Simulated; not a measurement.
Consider the β-hydride elimination: `C[O][Zn][CH3]` → `[CH3][ZnH]` + `C=O`.

Calculated with an electronic-structure code (gas phase, PBE0-D4/def2-TZVP geometries, no zero-point term in ΔE). CCSD(T)/CBS is the MP2 limit (def2-TZVPP, def2-QZVPP) plus CCSD(T) − MP2 in def2-TZVPP, frozen cores. This one scheme is used for every species. Functionals use def2-TZVPP. Scalar relativity is left out up to krypton. One conformer a species, not always the lowest.

`C[O][Zn][CH3]`:

Cartesian coordinates in Å:
```
C -0.249 2.251 0.411
O -0.728 0.976 0.713
Zn -0.177 -0.597 0.102
C 0.308 -2.364 -0.471
H 0.799 2.395 0.711
H -0.845 2.996 0.951
H -0.321 2.493 -0.659
H 0.910 -2.320 -1.381
H -0.585 -2.957 -0.679
H 0.888 -2.874 0.301
```

`[CH3][ZnH]`:

```xyz
6

C    -0.407    0.424    0.394
Zn    0.709   -0.739   -0.687
H    -0.029    0.491    1.418
H    -0.435    1.436   -0.018
H    -1.434    0.053    0.440
H     1.597   -1.665   -1.547
```

`C=O`:

Z-matrix (Å, degrees):
```
C
O 1 1.195
H 1 1.109 2 122.0
H 1 1.109 2 122.0 3 -180.0
```

| level | ΔE (kcal/mol) |
| --- | --- |
| ωB97M-V | 33.9 |
| revPBE | 28.9 |
| HF/def2-SVP | 30.2 |
| MP2/CBS(def2) | 38.9 |

(1) What does CCSD(T)/CBS give? (Estimate.)

Largest T1 diagnostic among the species: 0.015.

Results:

(1) The program gave: +36.2 kcal/mol. The listed levels differ from it by -2.3, -7.3, -6.0, 2.7 kcal/mol.

In def2-TZVPP, CCSD(T) changes the Hartree–Fock value by +5.1 kcal/mol (the triples alone add −0.0 kcal/mol) and MP2 changes it by +7.8 kcal/mol. From BLYP to BHLYP (50 % exact exchange), in def2-TZVPP and without D4, ΔE moves by +5.7 kcal/mol. Leaving LDA and LC-ωPBE aside and taking each functional with its dispersion term where it has one, the values, not all of them listed here, spread over 7.1 kcal/mol, from BLYP-D4 to r2SCAN0-D4. LDA lies +10.1 kcal/mol from PBE without D4.

CCSD(T)/CBS has its own doubt, a few kJ/mol, so smaller differences from it don't rank the levels.

Wall times of runs on species here (4 to 10 atoms): CCSD(T)/def2-SVP single point, 0.3 s on 2 threads; PBE0-D4/def2-TZVPP single point (3 runs), 0.35 to 9 s each on 2 to 4 threads; LC-wPBE/def2-TZVPP single point (2 runs), 0.9 to 7 s each on 2 to 4 threads; PBE0-D4/def2-TZVP vibrational analysis (3 runs), 4 to 92 s each on 2 to 4 threads, plus one NVIDIA H100 GPU for one of the runs. They ran on AMD EPYC 7R13 or Arm Neoverse V2 (where recorded). Some hosts and some GPUs were shared, and the program was a development build.
